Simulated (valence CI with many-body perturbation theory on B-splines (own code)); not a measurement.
Energy levels of Og103+

Level of theory: valence CI with perturbative core correlation (CI+MBPT): five valence electrons over a frozen Dirac-Fock core [Ne], radial functions for each j: 9 s, 9 p, 8 d, 6 f, 3 g, 1 h, with the one-electron correlation potential Σ1 (screened to all orders), the two-electron term Σ2, the three-electron term Σ3, Breit, model QED; selected single and double excitations, second order for the rest, scaled by the run's own slope (own B-spline code, finite nucleus).

The last digits are not significant, and no measured levels were compared; by estimate large intervals hold to a few tenths of a per cent, small ones and those within an open d or f shell to about a per cent. Among the levels kept, up to 1600 cm⁻¹ of a level comes from second order outside the variational space, and about a tenth of that is noise between levels of different J, which matters for small intervals. The start configuration was taken from a lighter ion of the sequence.

Levels 1 to 37 of 37, with energies above the lowest level, (3s^2 3p1/2^2 3p3/2) J=3/2. "Leading %" is the weight of the configuration and term that name the level; weights of strongly mixed levels are sums over their largest components and can fall short, so below about 35 % the name and the second component can differ from the true leading terms, or belong to a minority configuration. In the jj column 3d3/2^4 stands for four electrons in 3d with j = 3/2. Lifetimes count E1, E2, E3, M1 and M2 decay at the calculated energies, and are blank where another channel may lead or the interval is too uncertain; long ones can be off by a factor of two.

```
No.  Configuration  Term    J  E (× 10³ cm⁻¹)  Leading %  Lifetime     Second component      g                      Leading jj
  1        3s2.3p3   2P°  3/2            0.00         50               28 % 3s2.3p3 2D°  1.298      3s^2 3p1/2^2 3p3/2 (100 %)
  2     3s2.3p2.3d    2D  3/2          3427.7         44   26.8 ps   32 % 3s2.3p2.3d 4F  0.759      3s^2 3p1/2^2 3d3/2 (100 %)
  3     3s2.3p2.3d    2D  5/2          9189.9         37    204 fs   18 % 3s2.3p2.3d 4D  1.166      3s^2 3p1/2^2 3d5/2 (100 %)
  4        3s2.3p3   4S°  3/2           32622         55   1.96 ps     44 % 3s2.3p3 2D°  1.434      3s^2 3p1/2 3p3/2^2 (100 %)
  5        3s2.3p3   2D°  5/2           32749        100   2.74 ps                       1.157      3s^2 3p1/2 3p3/2^2 (100 %)
  6        3s2.3p3   2P°  1/2           32997        100   2.87 ps                       0.604      3s^2 3p1/2 3p3/2^2 (100 %)
  7         3s.3p4    4P  5/2           35349         64   23.2 fs       31 % 3s.3p4 2D  1.413       3s 3p1/2^2 3p3/2^2 (95 %)
  8         3s.3p4    2P  3/2           35732         34   10.2 fs       21 % 3s.3p4 2D  1.131       3s 3p1/2^2 3p3/2^2 (62 %)
  9         3s.3p4    2S  1/2           35805         54   12.6 fs       19 % 3s.3p4 4P  1.840       3s 3p1/2^2 3p3/2^2 (82 %)
 10     3s2.3p2.3d    4F  5/2           35941         46   3.26 ps   42 % 3s2.3p2.3d 2F  0.939   3s^2 3p1/2 3p3/2 3d3/2 (98 %)
 11     3s2.3p2.3d    4F  3/2           36017         31   29.7 fs   26 % 3s2.3p2.3d 4D  0.870   3s^2 3p1/2 3p3/2 3d3/2 (89 %)
 12     3s2.3p2.3d    4D  1/2           36023         77   1.75 ps   14 % 3s2.3p2.3d 2P  0.255   3s^2 3p1/2 3p3/2 3d3/2 (97 %)
 13     3s2.3p2.3d    2G  7/2           36091         59   13.4 ps   25 % 3s2.3p2.3d 2F  0.972  3s^2 3p1/2 3p3/2 3d3/2 (100 %)
 14     3s2.3p2.3d    2D  5/2           36640         38   2.76 fs   24 % 3s2.3p2.3d 2F  1.109   3s^2 3p1/2 3p3/2 3d3/2 (97 %)
 15     3s2.3p2.3d    2P  1/2           36837         36   1.93 fs   28 % 3s2.3p2.3d 4P  1.642   3s^2 3p1/2 3p3/2 3d3/2 (85 %)
 16     3s2.3p2.3d    2D  3/2           36873         27   1.31 fs   19 % 3s2.3p2.3d 4P  1.165   3s^2 3p1/2 3p3/2 3d3/2 (73 %)
 17      3s.3p3.3d   4D°  5/2           38709         29    822 fs   15 % 3s.3p3.3d 6D°  1.200   3s 3p1/2^2 3p3/2 3d3/2 (98 %)
 18      3s.3p3.3d   4D°  3/2           38731         30    106 fs   17 % 3s.3p3.3d 6D°  1.181   3s 3p1/2^2 3p3/2 3d3/2 (98 %)
 19      3s.3p3.3d   4P°  1/2           38784         47    733 fs   22 % 3s.3p3.3d 6D°  2.168  3s 3p1/2^2 3p3/2 3d3/2 (100 %)
 20      3s.3p3.3d   2F°  7/2           38873         29   1.72 ps   21 % 3s.3p3.3d 4F°  1.169  3s 3p1/2^2 3p3/2 3d3/2 (100 %)
 21      3s.3p3.3d   2D°  3/2           39121         32   13.5 fs   13 % 3s.3p3.3d 4D°  0.992   3s 3p1/2^2 3p3/2 3d3/2 (85 %)
 22      3s.3p3.3d   2F°  5/2           39197         19   9.69 fs  18 % 3s2.3p.3d2 4G°  0.836   3s 3p1/2^2 3p3/2 3d3/2 (64 %)
 23      3s.3p3.3d   4D°  1/2           39309         39   6.48 fs   38 % 3s.3p3.3d 2P°  0.532   3s 3p1/2^2 3p3/2 3d3/2 (86 %)
 24     3s2.3p.3d2   4G°  5/2           39610         31   2.99 fs  24 % 3s2.3p.3d2 2F°  0.801       3s^2 3p1/2 3d3/2^2 (63 %)
 25     3s2.3p.3d2   2P°  1/2           40294         44   2.11 fs  30 % 3s2.3p.3d2 4D°  0.607       3s^2 3p1/2 3d3/2^2 (86 %)
 26     3s2.3p.3d2   2D°  3/2           40407         36   1.28 fs  26 % 3s2.3p.3d2 4F°  0.795       3s^2 3p1/2 3d3/2^2 (84 %)
 27     3s2.3p2.3d    4D  7/2           41525         49   3.33 ps   36 % 3s2.3p2.3d 4F  1.281  3s^2 3p1/2 3p3/2 3d5/2 (100 %)
 28     3s2.3p2.3d    2G  9/2           41674         66   16.4 ps   34 % 3s2.3p2.3d 4F  1.147  3s^2 3p1/2 3p3/2 3d5/2 (100 %)
 29     3s2.3p2.3d    2P  3/2           41730         49    249 fs   22 % 3s2.3p2.3d 4P  1.290  3s^2 3p1/2 3p3/2 3d5/2 (100 %)
 30     3s2.3p2.3d    2F  5/2           41781         41    276 fs   26 % 3s2.3p2.3d 2D  1.069  3s^2 3p1/2 3p3/2 3d5/2 (100 %)
 31     3s2.3p2.3d    4P  5/2           41978         43    109 fs   36 % 3s2.3p2.3d 2D  1.280   3s^2 3p1/2 3p3/2 3d5/2 (99 %)
 32     3s2.3p2.3d    2F  7/2           42046         70    122 fs   18 % 3s2.3p2.3d 4F  1.114  3s^2 3p1/2 3p3/2 3d5/2 (100 %)
 33     3s2.3p2.3d    2D  3/2           42189         58    175 fs   23 % 3s2.3p2.3d 2P  0.905   3s^2 3p1/2 3p3/2 3d5/2 (98 %)
 34     3s2.3p2.3d    2P  1/2           42209         54    148 fs   39 % 3s2.3p2.3d 2S  1.211  3s^2 3p1/2 3p3/2 3d5/2 (100 %)
 35     3s.3p2.3d2    4F  3/2           42229         42   2.78 ps   20 % 3s.3p2.3d2 6G  0.510       3s 3p1/2^2 3d3/2^2 (98 %)
 36     3s.3p2.3d2    4F  5/2           42389         21   1.30 ps   11 % 3s.3p2.3d2 2F  1.005      3s 3p1/2^2 3d3/2^2 (100 %)
 37     3s.3p2.3d2    4P  1/2           42727         41   2.50 ps   18 % 3s.3p2.3d2 2P  2.013      3s 3p1/2^2 3d3/2^2 (100 %)
```

The ionisation energy to 3s2.3p2 3P_0 of the next ion comes out as 18191 eV. All 37 levels together are meant to be complete up to 43657 × 10³ cm⁻¹.

Run time: the run behind this took 33 s of wall time on one thread of Arm Neoverse V1. The host was shared with other jobs, which can slow a run.
